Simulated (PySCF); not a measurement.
These compounds are isomers of formula C$_{4}$H$_{8}$O$_{2}$Si$_{2}$.

A. SMILES C#C[C@H]([SiH2][SiH3])C(=O)O
B. `InChI=1S/C4H8O2Si2/c1-2-3-4-8(5)6-7/h2,5,8H,1H2,7H3/t8-/m1/s1`
C. SMILES [SiH3]OC1=CC=C[SiH2]O1
D. `C([SiH2][Si](C#C)(O)O)=C`

Spectrum 1. ¹H NMR (300 MHz, computed): δ 6.24 (m, 1H), 6.09 (m, 1H), 6.00 (m, 1H), 5.20 (s, 3H), 4.63 (s, 1H), 2.28 (br s, 1H). ¹³C{¹H} NMR (computed): δ 140.2 (CH2), 124.4 (CH), 107.4 (C), 101.2 (C).

Spectrum 2. ¹H NMR (300 MHz, computed): δ 6.21 (br s, 1H), 4.31 (m, 1H), 4.24 (m, 1H), 3.76 (m, 3H), 3.41 (m, 1H), 1.82 (d, 1H). ¹³C{¹H} NMR (computed): δ 181.9 (C), 83.6 (C), 80.0 (CH), 23.1 (CH).

Spectrum 3. ¹H NMR (300 MHz, computed): δ 6.96 (m, 1H), 6.52 (m, 1H), 6.39 (m, 1H), 4.06 (d, 2H), 1.91 (s, 1H), 1.90 (br s, 2H). ¹³C{¹H} NMR (computed): δ 147.5 (CH2), 135.3 (CH), 98.2 (CH), 93.7 (C).

Spectrum 4. ¹H NMR (300 MHz, computed): δ 7.16 (m, 1H), 6.07 (m, 2H), 4.88 (m, 1H), 4.87 (s, 3H), 4.64 (d, 1H). ¹³C{¹H} NMR (computed): δ 163.8 (C), 155.4 (CH), 99.9 (CH), 84.1 (CH).

- shieldings: GIAO PBE0/pcSseg-1
- geometry from GFN2-xTB
- run in PySCF 2.14.0 with density-fitted response routines
- gas phase, one conformer, non-relativistic, equivalent nuclei averaged

Referencing at the same level of theory: ¹H (31.72 ppm), ¹³C (186.93 ppm) against TMS. Where no couplings were computed, multiplicities follow the n + 1 count of equivalent neighbours, and m marks all less simple cases (inequivalent or close neighbours, rings, F or P nearby). Acid and N–H amide carbonyl carbons lie up to 10 ppm further downfield in solution (hydrogen bonding). Shifts are as computed. Against solution values, carbons near 30 ppm lie about +3 ppm off and those near 130 ppm about +5 ppm. Of 1211 compounds with measured shifts, 218 miss one by over three times the rms of a fit or turn the order of signals round; such compounds aren't used in these exercises. OH and NH positions are gas-phase values without hydrogen bonding to other molecules.

Question: Which spectrum belongs to which compound?

Answer: 1–B, 2–A, 3–D, 4–C.

- Spectrum 1 (B): 4 ¹³C signals; δC 140.2 is a terminal =CH2 carbon; δC 124.4 is an alkene CH.
- Spectrum 2 (A): 4 ¹³C signals; δC 181.9 is a carboxylic acid carbon; δC 83.6 is an alkyne carbon.
- Spectrum 3 (D): 4 ¹³C signals; δC 147.5 is a terminal =CH2 carbon; δC 135.3 is an alkene CH.
- Spectrum 4 (C): 4 ¹³C signals; δC 163.8 is an alkene carbon bearing oxygen; δC 155.4 is an alkene CH.

Time and hardware: 4 timed runs behind this (PBE0/pcSseg-1 NMR shielding; inputs of 16 atoms) took 57 s to 1.8 min of wall time each, on one thread of Arm Neoverse N1 or Intel Xeon at 2.5 GHz. The hosts were shared with other jobs.
